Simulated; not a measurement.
Values are calculated unless marked as measured or tabulated.
Correlation energies from several functionals, in hartree. Species: Au [Xe] 4f14 5d10 6s1; Mo [Kr] 4d5 5s1; Rf3+ [Rn] 5f14 7s1; B2+ [He] 2s1; Si4+ [Ne]. Level of theory: non-relativistic Kohn-Sham, LDA (Slater exchange, Perdew-Wang correlation), spin-polarised, spherical densities, point nucleus (a radial shooting solver on a logarithmic mesh with Libxc functionals). Every spin shell is full or empty, so the densities are truly spherical. Functionals are evaluated on that one density, not self-consistently.

| functional | Au | Mo | Rf3+ | B2+ | Si4+ |
|---|---|---|---|---|---|
| PW92 | -8.2047 | -3.8147 | -11.073 | -0.18911 | -0.87642 |
| VWN5 | -8.2383 | -3.8323 | -11.116 | -0.19005 | -0.88095 |
| PZ | -8.2107 | -3.8074 | -11.087 | -0.18828 | -0.87376 |
| Wigner | -4.2599 | -2.0736 | -5.4875 | -0.11103 | -0.53529 |
| Chachiyo | -8.1137 | -3.7587 | -10.964 | -0.18556 | -0.86163 |
| PBEsol | -5.4093 | -2.3681 | -7.4149 | -0.071039 | -0.45953 |
| LYP | -4.2844 | -2.0000 | -5.6733 | -0.067102 | -0.42887 |
| PW91 | -5.1821 | -2.2538 | -7.1306 | -0.065019 | -0.43316 |
| AM05 | -7.7295 | -3.5420 | -10.497 | -0.16542 | -0.79129 |
| OP (B88) | -4.1986 | -1.9302 | -5.5975 | -0.072786 | -0.43394 |
| TPSS | -4.8288 | -2.0763 | -6.6597 | -0.053467 | -0.39279 |
| revTPSS | -4.8703 | -2.1039 | -6.7038 | -0.056238 | -0.40162 |
| r2SCAN | -4.8899 | -2.1045 | -6.7355 | -0.053023 | -0.38206 |
| Tao-Mo | -4.7234 | -1.9967 | -6.5483 | -0.038283 | -0.35322 |

Time and hardware: 5 timed runs behind this took 0.12 to 0.51 s of wall time each (median 0.29 s), on one thread (processor not recorded).
